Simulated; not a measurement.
All-electron atom: the polonium ion Po+ in [Hg] 6p2 5f1 (not the ground configuration). All-electron calculation, Dirac Kohn-Sham, PBE, spin-unpolarised, spherical densities, finite nucleus; open shells are shared between the two j in proportion to 2j + 1; Fermi nuclear charge, rms radius 5.5628 fm. Program: a radial shooting solver on a logarithmic mesh with Libxc functionals.

Spin-orbit splittings of the eigenvalues, e(l+1/2) - e(l-1/2), with zeta = 2 splitting/(2l+1) and mean radii in bohr:

shell,occ.,splitting (eV),zeta (eV),<r> j=l-1/2,<r> j=l+1/2
2p,6,2456,1637,0.05291,0.06208
3p,6,551.8,367.9,0.1587,0.1754
3d,10,116.5,46.62,0.1521,0.1571
4p,6,136.9,91.26,0.3704,0.4052
4d,10,25.55,10.22,0.4079,0.4189
4f,14,5.978,1.708,0.4261,0.4321
5p,6,27.13,18.09,0.8594,0.9466
5d,10,3.466,1.386,1.147,1.186
5f,1,0.004240,0.001211,7.563,7.591
6p,2,3.169,2.113,2.313,2.579

Run time: the run behind this took 0.19 s on one thread (processor not recorded).
